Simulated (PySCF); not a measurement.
Job file and geometry (Å, from GFN2-xTB) of an NMR shielding run on `CCOB(C)OBBr`, C$_{3}$H$_{9}$B$_{2}$BrO$_{2}$, GIAO PBE0/pcSseg-1 NMR shielding, non-relativistic, gas phase (PySCF); density fitting, a coarse starting grid and PySCF grid level 2 are the driver's defaults:

```
$ OMP_NUM_THREADS=1 python probes_run.py task.json out

{"job": {"kind": "nmr", "xc": "PBE0", "basis": "pcSseg-1"}, "charge": 0, "multiplicity": 1}
C      2.345573     0.238624     0.567785
C      1.621006    -0.609563    -0.471276
O      0.429033     0.019752    -0.893011
B     -0.788225    -0.159622    -0.350757
C     -1.158094    -1.175737     0.828461
O     -1.771823     0.572582    -0.920537
B     -2.509153     1.608979    -1.142427
Br    -2.328436     3.148990    -0.041809
H      3.277351    -0.242297     0.851922
H      1.725661     0.361944     1.452446
H      2.563053     1.222263     0.159856
H      1.404191    -1.603747    -0.064356
H      2.242147    -0.722259    -1.366087
H     -0.811675    -2.183784     0.611091
H     -2.230714    -1.222855     0.993968
H     -0.693052    -0.875800     1.765289
H     -3.323842     1.634561    -1.990468
```

Task: Write the output of this run.

Result: 
```
coarse grid: 65840 points
cycle   1  E = -2893.0992460777  dE = -2.055e-01  |g| = 1.080e+00  |ddm| = 3.526e+00
cycle   2  E = -2892.9363565454  dE =  1.629e-01  |g| = 1.317e+00  |ddm| = 1.368e+00
cycle   3  E = -2893.2296826380  dE = -2.933e-01  |g| = 2.542e-01  |ddm| = 1.025e+00
cycle   4  E = -2893.2403756335  dE = -1.069e-02  |g| = 6.127e-02  |ddm| = 1.811e-01
cycle   5  E = -2893.2411539564  dE = -7.783e-04  |g| = 1.637e-02  |ddm| = 4.746e-02
cycle   6  E = -2893.2411981856  dE = -4.423e-05  |g| = 6.037e-03  |ddm| = 1.215e-02
cycle   7  E = -2893.2412043028  dE = -6.117e-06  |g| = 1.371e-03  |ddm| = 4.441e-03
final grid: 139880 points
cycle   8  E = -2893.2412134475  dE =  4.213e-07  |g| = 2.101e-03  |ddm| = 2.279e-03
cycle   9  E = -2893.2412121026  dE =  1.345e-06  |g| = 3.478e-03  |ddm| = 3.217e-03
cycle  10  E = -2893.2412142423  dE = -2.140e-06  |g| = 1.921e-04  |ddm| = 2.016e-03
cycle  11  E = -2893.2412142498  dE = -7.572e-09  |g| = 1.963e-05  |ddm| = 1.359e-04
cycle  12  E = -2893.2412142499  dE = -6.776e-11  |g| = 5.923e-06  |ddm| = 1.787e-05
converged SCF energy = -2893.2412142499

GIAO shielding tensors (ppm)
atom      isotropic    diamagn.    paramagn.     s11        s22        s33       span
  0 C      166.573     249.019     -82.446    147.131    167.209    185.379     38.248
  1 C      121.657     244.165    -122.508     90.371    108.463    166.136     75.765
  2 O      169.666     397.536    -227.870      7.342    195.317    306.338    298.996
  3 B       72.238     197.526    -125.287     42.011     83.816     90.889     48.878
  4 C      188.895     255.362     -66.467    183.697    187.772    195.216     11.519
  5 O       63.637     395.790    -332.153    -13.011     43.905    160.019    173.030
  6 B       66.633     192.105    -125.472     39.313     61.647     98.937     59.623
  7 Br    2273.697    3126.354    -852.658   1704.804   2384.090   2732.197   1027.393
  8 H       30.703      28.156       2.547     26.751     27.383     37.976     11.225
  9 H       30.486      31.987      -1.502     26.629     30.429     34.399      7.770
 10 H       30.068      29.941       0.126     26.685     28.184     35.333      8.648
 11 H       27.571      31.559      -3.987     23.399     28.251     31.065      7.666
 12 H       27.458      28.991      -1.533     22.522     26.927     32.925     10.403
 13 H       31.148      31.509      -0.361     26.389     29.546     37.508     11.118
 14 H       31.329      30.611       0.718     26.596     29.830     37.560     10.964
 15 H       31.292      32.794      -1.502     27.558     29.539     36.779      9.220
 16 H       26.016      27.630      -1.614     22.247     24.215     31.586      9.339
```

Relativistic effects, spin–orbit coupling among them, are left out; they matter for Br and for the light atoms bonded to it.

Size and cost of the density-fitted run: 205 basis functions, 31 s wall time on 1 thread of an Arm Neoverse V2, shared host; peak memory 0.85 GiB.
